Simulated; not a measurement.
Results of a calculation; reference values are marked as such.
Species: Ag II. Configuration: [Kr] 4d10.

Level of theory: scalar-relativistic Kohn-Sham, exchange-only LDA, spin-unpolarised, spherical densities, finite nucleus; Fermi nuclear charge, rms radius 4.5454 fm (a radial shooting solver on a logarithmic mesh with Libxc functionals).

Energy parts (hartree):
total: -5306.30629
kinetic: 5514.26800
electron-nucleus: -12824.74078
Hartree: 2143.61556
exchange: -139.44907

Orbitals (lengths in bohr, moments of r in powers of bohr):
| orbital | occ. | eigenvalue (hartree) | <1/r> | <r^4> |
|---|---|---|---|---|
| 1s | 2 | -929.8788 | 49.38 | 4.466e-06 |
| 2s | 2 | -137.1402 | 11.22 | 0.0007943 |
| 2p | 6 | -123.1187 | 10.84 | 0.0005686 |
| 3s | 2 | -25.31915 | 3.937 | 0.03731 |
| 3p | 6 | -20.71337 | 3.753 | 0.03987 |
| 3d | 10 | -13.42482 | 3.528 | 0.03822 |
| 4s | 2 | -3.74327 | 1.517 | 1.349 |
| 4p | 6 | -2.40681 | 1.360 | 2.120 |
| 4d | 10 | -0.53294 | 0.9757 | 12.44 |
| 5s | 0 | -0.38962 | 0.4496 | 135.3 |
| 5p | 0 | -0.20778 | 0.3336 | 462.7 |
| 5d | 0 | -0.06407 | 0.1445 | 12910 |
| 4f | 0 | -0.03177 | 0.06549 | 170300 |

The highest occupied level is 4d at -14.502 eV. Summed over all electrons, <r^2> = 35.72 bohr^2, which gives a Langevin (diamagnetic) susceptibility term of -28.3 x 10^-6 cm^3/mol. The electron density at the nucleus is 1.487e+05 e/bohr^3 (large components only).

Time and hardware: the calculation behind this took 3.2 s on one thread (processor not recorded).
